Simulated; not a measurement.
A nudged elastic band was laid between two geometries of H3P + H5NOSi (12 atoms, charge 0, multiplicity 1).

Theory: RKS PBE0-D4/def2-SVP.

* movable images: 5
* climbing image: yes
* spring: 5.0 eV/Å²
* optimiser: quadratic models (default)
* start path: through a guess of the saddle point
* force threshold: 0.05 eV/Å
* iteration limit: 60
* end points: relaxed

Initial state:

```xyz
12
Properties=species:S:1:pos:R:3
Si -1.097 0.189 1.321
N -0.540 -1.188 0.420
H -1.619 -0.110 2.686
H -2.202 0.743 0.476
O 0.154 1.242 1.587
H 1.928 -0.693 -1.486
P 1.384 0.621 -1.517
H -1.195 -1.660 -0.195
H 0.084 -1.859 0.855
H 0.685 1.408 0.792
H 0.254 0.262 -2.303
H 2.165 1.045 -2.636
```

Final state:

```xyz
12
Properties=species:S:1:pos:R:3
Si -0.842 1.010 0.328
N 0.845 -2.206 0.386
H -1.788 -0.130 0.191
H -1.616 2.267 0.573
O 0.129 0.621 1.633
H 1.441 -1.896 -0.380
P 0.430 1.388 -1.506
H -0.076 -2.376 -0.015
H 0.743 -1.414 1.022
H 0.802 1.264 1.881
H -0.708 1.478 -2.366
H 0.640 -0.004 -1.745
```

Q: What changes between the two ends?

A: Bonds broken: Si1–N2, H6–P7. Bonds formed: Si1–P7, N2–H6. H3P + H5NOSi becomes H3N + H5OPSi.

Q: Give the energies along the band, and the barrier.

A: The forces met the threshold. The highest image is number 3 of 0 to 6, 1.46 eV above the first end and 1.03 eV above the last; the last end lies 0.44 eV above the first. Neighbouring images differ by up to 1.3 eV, so the band resolves the path poorly. A vibrational analysis at the climbing image gives one clearly imaginary mode, 294i cm⁻¹: a first-order saddle point. The orbitals stay closed-shell, which can raise the energy where a bond breaks towards radicals; this wasn't checked here.

| image | path coordinate (Å) | energy (eV) | Si1–N2 (Å) | H6–P7 (Å) | Si1–P7 (Å) |
| --- | --- | --- | --- | --- | --- |
| 0 | 0.00 | 0.00 | 1.74 | 1.42 | 3.79 |
| 1 | 1.27 | 0.05 | 1.73 | 1.42 | 3.82 |
| 2 | 2.54 | 0.19 | 1.74 | 1.44 | 3.51 |
| 3 | 3.81 | 1.46 | 1.90 | 2.19 | 2.98 |
| 4 | 5.39 | 1.10 | 2.25 | 2.85 | 2.36 |
| 5 | 6.97 | 0.58 | 3.45 | 3.21 | 2.27 |
| 6 | 8.55 | 0.44 | 3.63 | 3.62 | 2.26 |

Q: What is the geometry of the highest image?

A: 
```xyz
12
Properties=species:S:1:pos:R:3
Si -0.789 0.312 0.894
N -0.126 -1.329 0.206
H -1.540 -0.263 2.053
H -1.793 0.814 -0.074
O 0.341 1.242 1.645
H 0.323 -0.874 -0.669
P 0.903 1.101 -1.427
H -0.829 -2.047 0.005
H 0.608 -1.733 0.793
H 0.872 1.706 0.974
H 0.073 0.845 -2.560
H 1.957 0.224 -1.839
```

Time of the run: 5.2 min on 2 threads of Intel(R) Xeon(R) 6975P-C (Granite Rapids), on a shared host, peak memory 0.26 GiB.
